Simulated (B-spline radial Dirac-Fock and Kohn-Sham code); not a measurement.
# Total and shell-resolved photoionisation of Fl

System: neutral flerovium, configuration [Rn] 5f14 6d10 7s2 7p2 (predicted ground configuration).

Calculated with a B-spline atomic structure program, using independent-particle photoionisation in a Dirac-Hartree-Slater potential with a Latter tail, all multipoles, thresholds from Dirac-Fock ΔSCF.

Computed thresholds (eV): K 200267.4, L1 41311.9, L2 40223.0, L3 28374.0, M1 11216.0, M2 10688.2, M3 7795.8, M4 6982.3, M5 6503.5, N1 3280.7, N2 3021.5, N3 2187.2, N4 1786.6, N5 1654.2, N6 1128.1, N7 1089.9, O1 884.2, O2 766.0, O3 527.3, O4 353.8, O5 319.8, O6 110.0, O7 102.8, P1 176.5, P2 131.4, P3 78.25, P4 23.42, P5 19.32, Q1 18.47, Q2 9.33, Q3 4.67.

| photon energy (eV) | total (b) | K (%) | L (%) | M (%) | N (%) | O (%) | P (%) | Q (%) |
| --- | --- | --- | --- | --- | --- | --- | --- | --- |
| 34.9 | 6.701e+07 | – | – | – | – | – | 96.7 | 3.3 |
| 48.7 | 3.062e+07 | – | – | – | – | – | 96.8 | 3.2 |
| 51.4 | 2.576e+07 | – | – | – | – | – | 96.7 | 3.3 |
| 62.7 | 1.357e+07 | – | – | – | – | – | 96.2 | 3.8 |
| 79.9 | 7.945e+06 | – | – | – | – | – | 96.4 | 3.6 |
| 108 | 3.524e+06 | – | – | – | – | 14.9 | 81.1 | 4.0 |
| 273 | 1.629e+06 | – | – | – | – | 68.8 | 30.0 | 1.2 |
| 816 | 1.130e+06 | – | – | – | – | 91.8 | 8.0 | 0.2 |
| 887 | 1.077e+06 | – | – | – | – | 92.3 | 7.5 | 0.2 |
| 1260 | 3.848e+06 | – | – | – | 82.0 | 16.7 | 1.3 | 0.0 |
| 1270 | 3.715e+06 | – | – | – | 81.5 | 17.1 | 1.4 | 0.0 |
| 1620 | 2.050e+06 | – | – | – | 77.1 | 21.0 | 1.8 | 0.0 |
| 3620 | 485500 | – | – | – | 79.7 | 18.2 | 2.0 | 0.0 |
| 3730 | 453000 | – | – | – | 79.6 | 18.3 | 2.1 | 0.0 |
| 3860 | 418500 | – | – | – | 79.4 | 18.4 | 2.1 | 0.0 |
| 5090 | 219000 | – | – | – | 78.6 | 19.0 | 2.4 | 0.1 |
| 6830 | 225700 | – | – | 52.1 | 37.2 | 9.3 | 1.3 | 0.0 |
| 9670 | 150300 | – | – | 69.4 | 23.5 | 6.1 | 0.9 | 0.0 |
| 46800 | 11130 | – | 72.6 | 19.6 | 5.8 | 1.7 | 0.3 | 0.0 |
| 68100 | 4406 | – | 73.4 | 19.0 | 5.6 | 1.6 | 0.4 | 0.0 |
| 89600 | 2207 | – | 73.8 | 18.8 | 5.5 | 1.6 | 0.4 | 0.0 |
| 92000 | 2065 | – | 73.8 | 18.8 | 5.5 | 1.6 | 0.4 | 0.0 |
| 147000 | 625.4 | – | 74.0 | 18.6 | 5.4 | 1.6 | 0.4 | 0.0 |

Run: 7.8 s of CPU time on 1 thread of Intel(R) Xeon(R) 6975P-C (shared host), peak memory 0.52 GiB.
